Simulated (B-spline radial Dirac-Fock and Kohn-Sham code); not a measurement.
The computed values come from a radial atomic solver: configuration-average Dirac-Fock orbitals.

Question: This computed X-ray form factor belongs to an atom or ion in its tabulated ground configuration. Which?

```tsv
sin θ/λ (Å⁻¹)	f₀
0.12	43.764
0.29	42.652
0.41	41.371
0.59	38.833
0.71	36.841
1.01	31.410
1.21	27.866
1.45	24.085
2.07	17.467
```

Answer: U⁴⁸⁺, with 44 electrons in [Kr] 4d8. f₀ tends to the number of electrons as s goes to zero, which the first rows give only roughly, and the rate of fall reflects the nuclear charge, 92.

Question: This computed X-ray form factor belongs to an atom or ion in its tabulated ground configuration. Which?

```
sin θ/λ (Å⁻¹)      f₀
          0.1  11.940
          0.2  11.763
         0.45  10.907
          0.7   9.719
          0.8   9.224
            1   8.276
          1.1   7.838
          2.5   3.580
          3.5   2.044
```

Answer: Se²²⁺, with 12 electrons in [Ne] 3s2. f₀ tends to the number of electrons as s goes to zero, which the first rows give only roughly, and the rate of fall reflects the nuclear charge, 34.

Question: This computed X-ray form factor belongs to an atom or ion in its tabulated ground configuration. Which?

```csv
sin θ/λ (Å⁻¹),f₀
0.15,53.873
0.25,49.262
0.3,46.640
0.5,36.557
0.9,23.341
1.1,19.678
1.6,14.706
5,3.977
6,3.144
```

Answer: Tb⁸⁺, with 57 electrons in [Kr] 4d10 4f7 5s2 5p2. f₀ tends to the number of electrons as s goes to zero, which the first rows give only roughly, and the rate of fall reflects the nuclear charge, 65.
